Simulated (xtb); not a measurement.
H8LiO4 (SMILES [OH2]->[Li+](<-[OH2])(<-[OH2])<-[OH2]), charge +1, singlet, at a GFN2-xTB geometry (such geometries of metal compounds can be far from the true shape).

The xtb input:
```
$ xtb mol.xyz --gfn 1 --chrg 1 --alpb benzene --json

# file mol.xyz
13

Li    -0.00000000    -0.00000000     0.00000000
O      1.56474128    -0.33763891    -0.97885944
H      1.81743891     0.06481306    -1.81266588
H      2.29587622    -0.91209539    -0.74108161
O      0.45257509     0.32010193     1.79256566
H      1.15256609     0.88211730     2.13204786
H      0.05001919    -0.08104729     2.56592516
O     -0.87446830     1.50184443    -0.70735395
H     -1.37706481     1.56104858    -1.52282219
H     -0.94335988     2.36896344    -0.30187222
O     -1.14284807    -1.48430744    -0.10635227
H     -2.07137750    -1.53107049     0.13185595
H     -0.92409821    -2.35272921    -0.45138705
```

Task: What is the computed HOMO-LUMO gap (GFN1-xTB with ALPB(benzene) in xtb 6.7.1)?

Result: 8.83 eV

Task: Predict the partial charges in atom order from GFN1-xTB with ALPB(benzene).

Result: Li1 0.55, O2 -0.65, H3 0.38, H4 0.38, O5 -0.65, H6 0.38, H7 0.38, O8 -0.65, H9 0.38, H10 0.38, O11 -0.65, H12 0.38, H13 0.38

Task: What is the computed total energy (GFN1-xTB with ALPB(benzene))?

Result: -23.200051 Ha
